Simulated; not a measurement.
Geometry (Å), basis def2-SVPD:
```xyz
4

Si    -1.75971     0.01797    -0.00365
I      0.55885    -0.00571     0.00116
H     -2.47848     1.29881    -0.00644
H     -2.50449    -1.24791    -0.00390
```

Output of a run of the program:

```
WARN dft: RAYON_NUM_THREADS=1 ignored (pool sized by the plan → 1); use --threads N
Functional definition: HF
integrals: 0.06 GiB planned
830 factors; integrals over basis functions are off by at most 1.1e-3 eV
mean field: 0.22 GiB planned
mean field evaluation 1: about -15955.2350 eV, gradient 1.6e1 eV
mean field evaluation 2: about -15955.2607 eV, gradient 1.6e1 eV
mean field evaluation 4: about -15956.3093 eV, gradient 1.4e0 eV
mean field evaluation 8: about -15956.3222 eV, gradient 1.6e-3 eV
mean field evaluation 16: about -15956.3080 eV, gradient 1.6e0 eV
mean field -15956.32223697 eV, -586.3840266249 hartree, gradient 1.6e-6 eV, S^2 0.000000; 0 other end points of the search recorded, 0 dependent functions left out
14 core orbitals not correlated
reference -15956.32223697 eV, -586.3840266249 hartree; 6, 6 occupied and 55, 55 virtual orbitals, 830 factors
densities: 0.21 GiB planned
second order -5.06102586 eV of doubles, -0.00000000 eV of singles
coupled cluster: 0.16 GiB planned
cycle   1  -5.57523927 eV  change   -5.1e-1 eV  update   8.0e-2
cycle   2  -5.78476893 eV  change   -2.1e-1 eV  update   2.7e-2
cycle   3  -5.83827368 eV  change   -5.4e-2 eV  update   1.8e-2
cycle   4  -5.83376158 eV  change    4.5e-3 eV  update   7.3e-3
cycle   5  -5.83282975 eV  change    9.3e-4 eV  update   2.4e-3
cycle   6  -5.83316573 eV  change   -3.4e-4 eV  update   6.6e-4
cycle   7  -5.83323149 eV  change   -6.6e-5 eV  update   1.9e-4
cycle   8  -5.83327161 eV  change   -4.0e-5 eV  update   5.1e-5
cycle   9  -5.83326416 eV  change    7.4e-6 eV  update   1.4e-5
cycle  10  -5.83326281 eV  change    1.3e-6 eV  update   4.5e-6
perturbative correction -0.19761568 eV, -0.0072622421 hartree
the calculation of the forces begins
Total energy: -15962.35311545 eV, -586.6056573214 hartree
Atom 0 at    -1.759705     0.017973    -0.003652 Å, force    -0.270474     0.002763    -0.000561 eV/Å
Atom 1 at     0.558846    -0.005708     0.001160 Å, force     0.315071    -0.003218     0.000654 eV/Å
Atom 2 at    -2.478477     1.298809    -0.006439 Å, force    -0.021613     0.067316    -0.000113 eV/Å
Atom 3 at    -2.504493    -1.247914    -0.003902 Å, force    -0.022984    -0.066861     0.000021 eV/Å
Dipole moment:    -1.012060     0.010337    -0.002100 e Å
```

Question: Write an input that produces this run.

Answer: Several could match; the one computed here: 
Input:
```yaml
crystal:
  periodic: [false, false, false]
  atoms:
    - {symbol: Si, position_ang: [-1.75970509, 0.01797307, -0.00365181]}
    - {symbol: I, position_ang: [0.55884607, -0.00570788, 0.00115974]}
    - {symbol: H, position_ang: [-2.47847676, 1.29880875, -0.00643869]}
    - {symbol: H, position_ang: [-2.50449345, -1.24791426, -0.00390218]}
basis:
  gaussian:
    orbitals: def2-SVPD
total_charge: 1
magnetization: {spin_polarized: false}
correlation: {method: ccsd_t, electrons: outside_noble_gas}
output: {forces: true}
```
